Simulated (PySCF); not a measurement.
A PySCF script (with the pyscf-properties extension) for the NMR shieldings of SMILES C(#[N+][B@H-](C#C)[AsH2])C, C4H7AsBN, on a GFN2-xTB geometry:

```python
import basis_set_exchange as bse
import numpy as np
from pyscf import gto, dft
from pyscf.prop import nmr

atoms = """
C     2.765005   -1.108682   -1.031012
C     1.910998   -0.309640   -0.754556
B     0.833468    0.738542   -0.384740
As    1.254593    1.503414    1.567459
N    -0.441600    0.058722   -0.238523
C    -1.438555   -0.505394   -0.082627
C    -2.672592   -1.187043    0.160073
H     3.515018   -1.800578   -1.288285
H     0.708413    1.630248   -1.162752
H     0.237996    2.627211    1.469058
H     2.299158    2.447007    1.039269
H    -3.360153   -0.526774    0.690193
H    -2.481786   -2.067895    0.774126
H    -3.130639   -1.499610   -0.779849
"""
names = dict.fromkeys(["C", "B", "As", "N", "H"], "pcSseg-1")
basis = {el: gto.basis.parse(bse.get_basis(n, elements=[el], fmt="nwchem")) for el, n in names.items()}
mol = gto.M(atom=atoms, basis=basis, charge=0, verbose=0)
mf = dft.RKS(mol, xc="PBE0")
mf.grids.level = 2
mf.grids.alignment = dft.numint.BLKSIZE   # the property module wants whole blocks of grid points
mf.conv_tol = 1e-9
mf.kernel()

calc = nmr.RKS(mf)   # GIAO
C = mf.mo_coeff
Co = C[:, mf.mo_occ > 0]
resp = mf.gen_response(singlet=True, hermi=2)
def vind(x):   # induced exchange potential for any number of trial vectors
    d = np.einsum("pi,xij,qj->xpq", C, 2 * x.reshape(-1, C.shape[1], Co.shape[1]), Co, optimize=True)
    return np.einsum("xpq,pi,qj->xij", resp(d - d.transpose(0, 2, 1)), C, Co, optimize=True).ravel()
mo1, _ = nmr.rhf.solve_mo1(calc, with_cphf=vind)
sigma = calc.kernel(mo1)
for i, s in enumerate(sigma):   # ppm
    w = np.linalg.eigvalsh((s + s.T) / 2)
    print("%2d %-2s iso %8.1f  s11 %8.1f  s22 %8.1f  s33 %8.1f" % (i, mol.atom_pure_symbol(i), w.mean(), *w))
```

Problem. What are the results?

Solution. 
```
 0 C  iso     92.6  s11     20.4  s22     23.5  s33    233.9
 1 C  iso     90.1  s11    -16.2  s22     -9.5  s33    296.0
 2 B  iso    138.8  s11    127.4  s22    136.8  s33    152.2
 3 As iso   1810.9  s11   1608.3  s22   1868.2  s33   1956.1
 4 N  iso     38.7  s11   -125.4  s22    -98.2  s33    339.5
 5 C  iso     63.9  s11    -22.6  s22    -12.2  s33    226.6
 6 C  iso    184.1  s11    174.7  s22    176.6  s33    200.9
 7 H  iso     29.9  s11     24.9  s22     25.1  s33     39.6
 8 H  iso     28.5  s11     26.3  s22     27.2  s33     32.1
 9 H  iso     29.6  s11     22.7  s22     24.9  s33     41.1
10 H  iso     29.3  s11     22.3  s22     24.4  s33     41.4
11 H  iso     29.2  s11     24.1  s22     27.4  s33     36.1
12 H  iso     29.1  s11     24.1  s22     27.4  s33     35.8
13 H  iso     29.2  s11     24.1  s22     26.8  s33     36.7
```

These numbers come from an equivalent density-fitted implementation of the same equations, which agrees with the script to about 0.01 ppm for H and up to a few tenths of a ppm for heavy atoms, so last digits may differ.

Relativistic effects, spin–orbit coupling among them, are left out; they matter for As and for the light atoms bonded to it.

Size and cost of the density-fitted run: 178 basis functions, 55 s wall time on 1 thread of an Arm Neoverse N1, shared host; peak memory 0.77 GiB.
